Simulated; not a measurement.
Program: an electronic-structure code.

Input file:

```yaml
crystal:
  lattice:
    - [8.1, 0.0, 0.0]
    - [0.0, 8.1, 0.0]
    - [0.0, 0.0, 8.1]
  atoms:
    - { symbol: Al, position: [0.50306769, 0.0088793, 0.0014909] }
    - { symbol: Al, position: [0.75472704, 0.25282418, -0.0027574] }
    - { symbol: Al, position: [0.7547054, 0.0047533, 0.24541145] }
    - { symbol: Al, position: [0.00272907, 0.00462943, -0.00275706] }
    - { symbol: Al, position: [0.25435401, 0.24864133, 0.00141573] }
    - { symbol: Al, position: [0.50560311, 0.50183184, 0.0008244] }
    - { symbol: Al, position: [0.75876064, 0.75313078, 0.00142503] }
    - { symbol: Al, position: [0.25431029, 0.00883678, 0.24132356] }
    - { symbol: Al, position: [0.50306813, 0.24859321, 0.24125673] }
    - { symbol: Al, position: [0.75881194, 0.50442242, 0.24121905] }
    - { symbol: Al, position: [0.50558268, 0.00823381, 0.4945215] }
    - { symbol: Al, position: [0.75877887, 0.24856687, 0.49696565] }
    - { symbol: Al, position: [0.75866083, 0.00877437, 0.74575751] }
    - { symbol: Al, position: [-0.00140369, 0.50439537, 0.00145607] }
    - { symbol: Al, position: [0.25174883, 0.75558592, 0.00086962] }
    - { symbol: Al, position: [0.00282468, 0.25290286, 0.24522793] }
    - { symbol: Al, position: [0.25188369, 0.50189167, 0.24196426] }
    - { symbol: Al, position: [0.50571427, 0.75573115, 0.24193297] }
    - { symbol: Al, position: [-0.00144972, 0.00887133, 0.49693846] }
    - { symbol: Al, position: [0.251809, 0.24929616, 0.49454976] }
    - { symbol: Al, position: [0.5141834, 0.49325703, 0.4858899] }
    - { symbol: Al, position: [0.75817739, 0.75565226, 0.49442861] }
    - { symbol: Al, position: [0.25166546, 0.00811599, 0.74836538] }
    - { symbol: Al, position: [0.50560331, 0.24925466, 0.74813325] }
    - { symbol: Al, position: [0.75806124, 0.50179067, 0.74821432] }
    - { symbol: Al, position: [-0.00139121, 0.75315426, 0.24126849] }
    - { symbol: Al, position: [-0.00069097, 0.50177175, 0.4944813] }
    - { symbol: Al, position: [0.24314241, 0.76413294, 0.48592546] }
    - { symbol: Al, position: [-0.00137324, 0.24864335, 0.7456729] }
    - { symbol: Al, position: [0.24328083, 0.49334293, 0.75678941] }
    - { symbol: Al, position: [0.51412178, 0.76409486, 0.75689707] }
    - { symbol: Al, position: [-0.00082385, 0.75559609, 0.74820229] }
    - { symbol: O, position: [0.3787417, 0.62877204, 0.62128158] }
basis:
  ecutwfc: 420.0
kpoints:
  mp_grid: { grid: [2, 2, 2] }
hamiltonian:
  xc: lda
scf:
  occupations: { method: fermi_dirac, width: 0.05 }
  lower_state_search: "off"
  max_iter: 88
neb:
  images: 3
  f_tol: 0.05
  max_iterations: 8
  order_check: false
  final_atoms:
    - { symbol: Al, position: [0.50306769, 0.0088793, 0.0014909] }
    - { symbol: Al, position: [0.75472704, 0.25282418, -0.0027574] }
    - { symbol: Al, position: [0.7547054, 0.0047533, 0.24541145] }
    - { symbol: Al, position: [0.00272907, 0.00462943, -0.00275706] }
    - { symbol: Al, position: [0.25435401, 0.24864133, 0.00141573] }
    - { symbol: Al, position: [0.50560311, 0.50183184, 0.0008244] }
    - { symbol: Al, position: [0.75876064, 0.75313078, 0.00142503] }
    - { symbol: Al, position: [0.25431029, 0.00883678, 0.24132356] }
    - { symbol: Al, position: [0.50306813, 0.24859321, 0.24125673] }
    - { symbol: Al, position: [0.75881194, 0.50442242, 0.24121905] }
    - { symbol: Al, position: [0.50558268, 0.00823381, 0.4945215] }
    - { symbol: Al, position: [0.75877887, 0.24856687, 0.49696565] }
    - { symbol: Al, position: [0.75866083, 0.00877437, 0.74575751] }
    - { symbol: Al, position: [-0.00140369, 0.50439537, 0.00145607] }
    - { symbol: Al, position: [0.25174883, 0.75558592, 0.00086962] }
    - { symbol: Al, position: [0.00282468, 0.25290286, 0.24522793] }
    - { symbol: Al, position: [0.25188369, 0.50189167, 0.24196426] }
    - { symbol: Al, position: [0.50571427, 0.75573115, 0.24193297] }
    - { symbol: Al, position: [-0.00144972, 0.00887133, 0.49693846] }
    - { symbol: Al, position: [0.251809, 0.24929616, 0.49454976] }
    - { symbol: Al, position: [0.5141834, 0.49325703, 0.4858899] }
    - { symbol: Al, position: [0.75817739, 0.75565226, 0.49442861] }
    - { symbol: Al, position: [0.25166546, 0.00811599, 0.74836538] }
    - { symbol: Al, position: [0.50560331, 0.24925466, 0.74813325] }
    - { symbol: Al, position: [0.75806124, 0.50179067, 0.74821432] }
    - { symbol: Al, position: [-0.00139121, 0.75315426, 0.24126849] }
    - { symbol: Al, position: [-0.00069097, 0.50177175, 0.4944813] }
    - { symbol: Al, position: [0.24314241, 0.76413294, 0.48592546] }
    - { symbol: Al, position: [-0.00137324, 0.24864335, 0.7456729] }
    - { symbol: Al, position: [0.24328083, 0.49334293, 0.75678941] }
    - { symbol: Al, position: [0.51412178, 0.76409486, 0.75689707] }
    - { symbol: Al, position: [-0.00082385, 0.75559609, 0.74820229] }
    - { symbol: O, position: [0.3787417, 0.62877204, 0.62128158] }
```

Command:

```bash
$ dft run input.yaml --threads 2 --pin off --max-ram 5120MiB --backend cpu --events-out ev --progress --plain --runs-dir out
```

**Question.** Does this input run?

**Answer.** The program refused the input.

```
Error: invalid value for `neb.final_atoms`: is identical to crystal.atoms — the two endpoints must differ for a path to exist
```

The LDA path search behind this (33 atoms in its input) lasted 0.03 s of wall time on 2 threads of Intel Xeon at 2.6 GHz (Ice Lake). The host was shared, so the time is rough. The program was a development build.
